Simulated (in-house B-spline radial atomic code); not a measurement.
RPA and G0W0 for Es6+, [Rn] 5f7, highest spin, as one setting changes: the share of exact exchange in the PBE hybrid start. A dash marks a level of low quasi-particle weight. Computed with a B-spline radial code for spherical atoms: all electrons, scalar-relativistic (spin-free one-electron X2C), finite nucleus, each spin shell either full or empty, empty states to l = 9 with an (l + 1/2)⁻⁴ tail; G0W0 by contour deformation at full frequency.

Without the two-electron picture change, the correlation of inner shells comes somewhat too large for so heavy an element.

```csv
share of exact exchange in the PBE hybrid start,mean-field level (eV),G0W0 level (eV),RPA correlation (Eh)
0,-88.49,5f up -98.07,-8.8399
0.1,-89.69,5f up -98.28,-8.7853
0.2,?,?,?
0.3,-92.11,5f up -98.48,-8.6804
0.4,-93.33,5f up -98.54,-8.6298
0.5,-94.55,5f up -98.59,-8.5804
0.6,-95.78,5f up -98.63,-8.5321
0.7,?,?,?
0.8,-98.25,5f up -98.69,-8.4386
0.9,-99.49,5f up -98.72,-8.3932
1,-100.74,5f up -98.74,-8.3487
```

What belongs in the row for 0.7?

mean-field level (eV): -97.01; G0W0 level (eV): 5f up -98.67; RPA correlation (Eh): -8.4849.

What belongs in the row for 0.2?

mean-field level (eV): -90.90; G0W0 level (eV): 5f up -98.39; RPA correlation (Eh): -8.7321.

At what share of exact exchange does G0W0 leave the highest level unchanged?

Near 0.84, where the shift changes sign (-0.443 eV at 0.8, +0.775 eV at 0.9).

Run times: 7 timed runs behind this took 10 to 11 s of wall time each (median 11 s), on one thread (processor not recorded).
